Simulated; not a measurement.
Reactions of BH$_{5}$OSi, SMILES `OB[SiH3]`.

Calculated with an electronic-structure code (gas phase, PBE0-D4/def2-TZVP geometries, no zero-point term in ΔE). CBS: MP2 limit from def2 TZ/QZ plus the TZ coupled-cluster correction, frozen cores. This one scheme is used for every species, atoms too. DFT in def2-TZVPP. B3LYP here is the variant with VWN-RPA as its local correlation; programs differ in this. No spin–orbit coupling; open shells (•) take unrestricted orbitals. Spin–orbit coupling would lower the free atoms: a little for B, O, Si. Bonds to Ga, Se are less sure, by a few kJ/mol each and by 10 to 20 or more in all where they break to atoms, as the def2 sets lack core-valence functions. Scalar relativity is left out up to krypton. Each species was taken in one conformer, which may not be the lowest.

```tsv
reaction	CCSD(T)/CBS(def2) (kJ/mol)
`OB[SiH3]` + CH₃SH → `CSBO` + SiH₄	-99
`OB[SiH3]` → B• + 5 H• + O• + Si•	2679
`OB[SiH3]` + `[NH2][GaH2]` → `[NH2][GaH][BH][SiH3]` + H₂O	137
`OB[SiH3]` + `CC(C)=N` → `CC(C)=N[SiH3]` + `BO`	-50
`OB[SiH3]` + `CCC` → `CC(C)BO` + SiH₄	?
`OB[SiH3]` + `N=C1C[SiH2]1` → `[SiH3]/N=C1\C[SiH2]1` + `BO`	-58
`OB[SiH3]` + CH₃SH → `CSB[SiH3]` + H₂O	17
`OB[SiH3]` + `C[SeH]` → `C[Se]B[SiH3]` + H₂O	?
`OB[SiH3]` + `OCO` → `OCOB[SiH3]` + H₂O	?
`OB[SiH3]` + `CC#CS` → `CC#CS[SiH3]` + `BO`	-83
```

(1) Fill in the missing values. (An estimate is asked.)

Largest T1 diagnostic: 0.015, for `CSB[SiH3]`.

Results:

(1) Computed: `OB[SiH3]` + `CCC` → `CC(C)BO` + SiH₄: -20.7 kJ/mol; `OB[SiH3]` + `C[SeH]` → `C[Se]B[SiH3]` + H₂O: +20.0 kJ/mol; `OB[SiH3]` + `OCO` → `OCOB[SiH3]` + H₂O: +0.6 kJ/mol.

Wall times of runs on species here (3 to 14 atoms): PBE0-D4/def2-TZVPP single point (21 runs), 0.2 to 7 s each; PBE0-D4/def2-TZVP relaxation (21 runs), 0.8 s to 2.1 min each; CCSD(T)/def2-TZVPP single point (21 runs), 0.3 s to 8.9 min each; PBE0-D4/def2-TZVP vibrational analysis (17 runs), 0.8 s to 4.8 min each. They ran on 2 to 4 threads of various AMD EPYC, Arm Neoverse and Intel Xeon processors (where recorded). Some hosts were shared, and the program was a development build.
